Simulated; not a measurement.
Reactions of C$_{2}$H$_{8}$SSi (`CC([SiH3])S`).

Computed with an electronic-structure code on PBE0-D4/def2-TZVP structures; ΔE is electronic, products minus reactants. CBS: MP2 limit from def2 TZ/QZ plus the TZ coupled-cluster correction, frozen cores. This one scheme is used for every species. DFT in def2-TZVPP. For Mg outer-core shells are correlated without core-valence functions, which leaves a few kJ/mol of doubt a bond. Each species was taken in one conformer, which may not be the lowest.

```tsv
reaction	ωB97X-V (kJ/mol)	MP2/CBS(def2) (kJ/mol)
`CC([SiH3])S` + `CCCOCF` → `C[SiH2]C(C)S` + `CCOCF`	-42	-46
`CC([SiH3])S` + `BF` → `CC([SiH3])BF` + H₂S	-69	-63
`CC([SiH3])S` + `CN[SiH2]F` → `CC(S)[SiH2]F` + `CN[SiH3]`	18	19
`CC([SiH3])S` + H₂O → `OC([SiH3])S` + CH₄	50	68
`CC([SiH3])S` + `CC[Si]O` → `CC[Si]O[SiH3]` + `CCS`	-101	-100
`CC([SiH3])S` + `N[Si](N)(O)O` → `N[Si](N)(O)O[SiH3]` + `CCS`	-114	-112
`CC([SiH3])S` → `CC[SiH2]S`	-107	-109
`CC([SiH3])S` + `CB(C)S` → `CSB(C)C` + `[SiH3]CS`	9	11
`CC([SiH3])S` + `[OH][Mg][O][SiH3]` → `[SiH3][O][Mg][O][SiH3]` + `CCS`	-127	-129
`CC([SiH3])S` → `CSC[SiH3]`	3	4
```

**Question.** Give the CCSD(T)/CBS values in the same order. (Best estimate.)

**Answer.** Computed: -43, -67, 20, 61, -101, -113, -107, 10, -132, 5 kJ/mol.

Largest T1 diagnostic: 0.013, for `BF`.

Wall times of runs on species here: PBE0-D4/def2-TZVP vibrational analysis (23 runs), 0.8 s to 5.2 min each. They ran on 2 to 4 threads of various AMD EPYC, Arm Neoverse and Intel Xeon processors (where recorded). Some shared hosts; development build.
